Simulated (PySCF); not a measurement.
**Correlation energy of Ge (germanium, neutral)**

[Ar] 3d10 4s2 4p2, high-spin 3P determinant. Calculation: PySCF 2.14, in aug-cc-pVDZ-DK; scalar relativity by spin-free X2C-1e. Frozen: [Ar] 3d10; 4 electrons correlated.

| level | correlation energy (mhartree) |
| --- | --- |
| CCSD | -57.00 |
| (T) | -0.90 |
| CCSD(T) | -57.90 |
| CCSDT | -58.22 |
| FCI | -58.26 |

Diagnostics: T1 = 0.0085, D1 = 0.0236, largest double amplitude 0.069, weight of the Hartree-Fock determinant in FCI 0.9423 (33880 determinants).

Q: Is a single reference adequate?

A: Yes, within this model without spin-orbit coupling: T1 lies below 0.03 and no double amplitude reaches 0.07.
